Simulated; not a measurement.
Lv I, 116 electrons, occupied as [Rn] 5f14 6d10 7s2 7p3 7d1 (a chosen configuration; the ground configuration is not known). Calculated with a radial shooting solver on a logarithmic mesh with Libxc functionals: scalar-relativistic Kohn-Sham, exchange-only r2SCAN, spin-unpolarised, spherical densities, finite nucleus; meta-GGA in the generalised Kohn-Sham scheme; Fermi nuclear charge, rms radius 6.12 fm (estimated from 0.836 A^(1/3) + 0.57 fm).

Radial electron density D(r) = 4 pi r^2 rho(r):

r (bohr),D(r) (e/bohr)
0.002198,151.3
0.00315,177.3
0.004516,188.8
0.006524,179.4
0.009352,158.9
0.0134,158.8
0.01921,202.2
0.02754,245.8
0.03947,219.8
0.05657,197.0
0.08174,245.4
0.1172,198.3
0.1679,179.5
0.2407,171.1
0.345,84.06
0.4945,83.47
0.7088,47.98
1.024,25.82
1.468,12.84
2.104,4.874
3.016,1.639
4.322,0.4155
6.195,0.1171
8.88,0.08765
12.83,0.05650
18.39,0.01898
26.36,0.002297

D(r) has 5 maxima, at r = 0.00463, 0.0291, 0.0858, 0.202, 0.460 bohr, and minima at 0.0113, 0.0522, 0.145, 0.377 bohr, inside which lie 1.76, 10.45, 30.12, 62.66 electrons.

Cost: the calculation behind this took 0.2 s of wall time on one thread (processor not recorded).
